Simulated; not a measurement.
The numbers below are computed, except where a source is named.
Charge is removed step by step from the 6s1/2 level of neutral nobelium, starting from [Rn] 5f14 7s2. Level of theory: Dirac Kohn-Sham, BLYP, spin-unpolarised, spherical densities, point nucleus (a radial shooting solver on a logarithmic mesh with Libxc functionals).

removed (e) = 0: E - E(0) (eV) 0.000; eigenvalue (eV) -63.387; E minus straight line (eV) 0.000
removed (e) = 0.1: E - E(0) (eV) 6.396; eigenvalue (eV) -64.540; E minus straight line (eV) -0.550
removed (e) = 0.2: E - E(0) (eV) 12.909; eigenvalue (eV) -65.718; E minus straight line (eV) -0.984
removed (e) = 0.3: E - E(0) (eV) 19.540; eigenvalue (eV) -66.919; E minus straight line (eV) -1.299
removed (e) = 0.4: E - E(0) (eV) 26.293; eigenvalue (eV) -68.142; E minus straight line (eV) -1.493
removed (e) = 0.5: E - E(0) (eV) 33.170; eigenvalue (eV) -69.386; E minus straight line (eV) -1.563
removed (e) = 0.6: E - E(0) (eV) 40.171; eigenvalue (eV) -70.648; E minus straight line (eV) -1.508
removed (e) = 0.7: E - E(0) (eV) 47.300; eigenvalue (eV) -71.928; E minus straight line (eV) -1.326
removed (e) = 0.8: E - E(0) (eV) 54.557; eigenvalue (eV) -73.224; E minus straight line (eV) -1.015
removed (e) = 0.9: E - E(0) (eV) 61.945; eigenvalue (eV) -74.537; E minus straight line (eV) -0.573
removed (e) = 1: E - E(0) (eV) 69.465; eigenvalue (eV) -75.864; E minus straight line (eV) 0.000

Removing the whole electron costs 69.465 eV by Delta-SCF, against 63.387 eV from minus the eigenvalue at the starting occupation. Slater's transition state (half an electron removed) gives 69.386 eV. Integrating minus the eigenvalue over the occupation (Janak's theorem) gives 69.465 eV. The mean slope of the eigenvalue, de/dn, is 12.5 eV per electron.

Timing: 11 timed runs behind this took 0.32 to 0.36 s of wall time each (median 0.34 s), on one thread (processor not recorded).
